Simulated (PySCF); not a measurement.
Electrostatic solvation of a mixed set.

Level: PBE0/pcSseg-1 in PySCF, non-relativistic, each on one gas-phase PBE0-D3(BJ)/def2-SVP geometry that isn't relaxed in the solvent. The solvent is an IEF-PCM continuum (Bondi radii, 1.10 Å for H, scaled by 1.2). Only the electrostatic response of the medium enters. Spin–orbit coupling is left out although an atom past zinc is present.

Problem. Order them by E(solvent) − E(gas) in chloroform (ε = 4.711), most negative first (kJ/mol).
A. `[PH2][GeH3]`
B. `[CH3:1][C:2]#[C:3][CH2:4][C:5]([CH3:6])=[O:7]` with C3–C4–C5–C6 -2°
C. `[CH3:1][C:2]#[C:3][SiH2:4][n:5]1[cH:6][cH:7][cH:8][cH:9]1` with C3–Si4–N5–C6 122°

Solution. B (-19.1), C (-16.9), A (-3.9).

```csv
SMILES,charge,ΔE (kJ/mol),polarisation term (kJ/mol),HOMO shift (eV),dipole gas (D),dipole solvent (D),atoms
CC#CCC(C)=O,0,-19.1,-21.0,-0.05,3.33,3.94,15
CC#C[SiH2]n1cccc1,0,-16.9,-18.5,-0.20,2.86,3.37,18
[PH2][GeH3],0,-3.9,-4.3,+0.08,0.93,1.17,7
```

The polarisation term is half the interaction of the solute with the induced surface charges.

Timing: 6 timed runs behind this (PBE0/pcSseg-1 NMR shielding; inputs of 7 to 18 atoms) took 4.4 to 32 s of wall time each (median 24 s), on one thread of Arm Neoverse V1 or Arm Neoverse V2 (where recorded). Some hosts were shared, so the times are rough.
